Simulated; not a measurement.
Consider the cleavage of the Si–Si bond: `CB(N)[SiH2][SiH3]` + `C#C[SiH2]S` → `C#C[SiH2]S[SiH3]` + `CB(N)[SiH3]`.

Program: an electronic-structure code. Geometries: PBE0-D4/def2-TZVP. ΔE: electronic, gas phase. CCSD(T)/CBS adds triple-zeta CCSD(T) − MP2 to the extrapolated MP2 energy (def2 sets, frozen cores). Each species was taken in one conformer, which may not be the lowest.

`CB(N)[SiH2][SiH3]`:

Z-matrix (Å, degrees):
```
C
B 1 1.572
H 1 1.095 2 110.8
H 1 1.095 2 113.7 3 -121.7
H 1 1.096 2 110.8 3 116.7
N 2 1.392 1 120.6 3 122.7
Si 2 2.027 1 121.0 3 -59.1
H 6 1.009 2 122.6 1 0.0
H 6 1.006 2 123.9 1 -179.7
Si 7 2.341 2 110.1 1 -68.2
H 7 1.496 2 112.6 1 171.7
H 7 1.493 2 111.9 1 50.8
H 10 1.490 7 110.2 2 57.5
H 10 1.489 7 112.4 2 178.1
H 10 1.490 7 110.4 2 -61.2
```

`C#C[SiH2]S`:

Cartesian coordinates in Å:
```
C 0.522 2.240 0.528
C 0.104 1.141 0.261
Si -0.520 -0.519 -0.142
S 1.208 -1.756 -0.335
H 0.891 3.212 0.764
H -1.292 -0.464 -1.407
H -1.407 -0.993 0.948
H 0.494 -2.860 -0.618
```

`C#C[SiH2]S[SiH3]`:

Cartesian coordinates in Å:
```
C -0.368 1.846 1.668
C -0.535 0.687 1.378
Si -0.754 -1.054 0.888
S -0.942 -1.227 -1.227
Si 0.803 -0.108 -1.766
H -0.224 2.870 1.928
H 0.416 -1.818 1.380
H -2.007 -1.589 1.468
H 0.529 1.349 -1.778
H 1.178 -0.558 -3.128
H 1.904 -0.397 -0.811
```

`CB(N)[SiH3]`:

Cartesian coordinates in Å:
```
C 1.351 0.182 0.885
B -0.100 0.115 0.284
N -1.196 0.514 1.043
Si -0.437 -0.546 -1.604
H 1.998 0.817 0.270
H 1.386 0.562 1.911
H 1.820 -0.808 0.878
H -2.145 0.493 0.711
H -1.109 0.855 1.989
H 0.050 -1.944 -1.793
H 0.272 0.292 -2.615
H -1.889 -0.533 -1.959
```

```json
{"level": "CCSD(T)/def2-TZVPP", "ΔE (eV)": "-0.56"}
{"level": "SCS-MP2/def2-QZVPP", "ΔE (eV)": "-0.68"}
```

Task: What does CCSD(T)/CBS give? (An estimate is asked.)

Result: the program gave: -0.60 eV. The listed levels differ from it by 0.04, -0.08 eV.

Largest T1 diagnostic among the species: 0.013.

From PBE to PBE0 (25 % exact exchange), in def2-TZVPP and without D4, ΔE moves by −0.04 eV. The D4 term adds −0.05 eV with B3LYP and −0.02 eV with PBE0; it sums over pairs of atoms, weighted by their polarisabilities, and B3LYP, whose exchange is more repulsive, gets the larger term.

B3LYP here is the variant with VWN-RPA as its local correlation; programs differ in this.

CCSD(T)/CBS has its own doubt, a few kJ/mol and more with outer-core shells, so smaller differences from it don't rank the levels.

Wall-clock times of runs on species here (8 to 15 atoms): PBE0-D4/def2-TZVPP single point (4 runs), 1.9 to 5 s each on 2 to 4 threads; MP2/def2-QZVPP single point (4 runs), 16 to 39 s each on 2 to 4 threads; PBE0-D4/def2-TZVP relaxation (4 runs), 22 to 54 s each on 2 to 4 threads; PBE0-D4/def2-TZVP vibrational analysis (2 runs), 2 to 3.9 min each on 2 threads; CCSD(T)/def2-TZVPP single point (4 runs), 66 s to 12 min each on 2 to 4 threads. They ran on various AMD EPYC and Arm Neoverse processors. The hosts were shared, so the times are rough. The program was a development build.
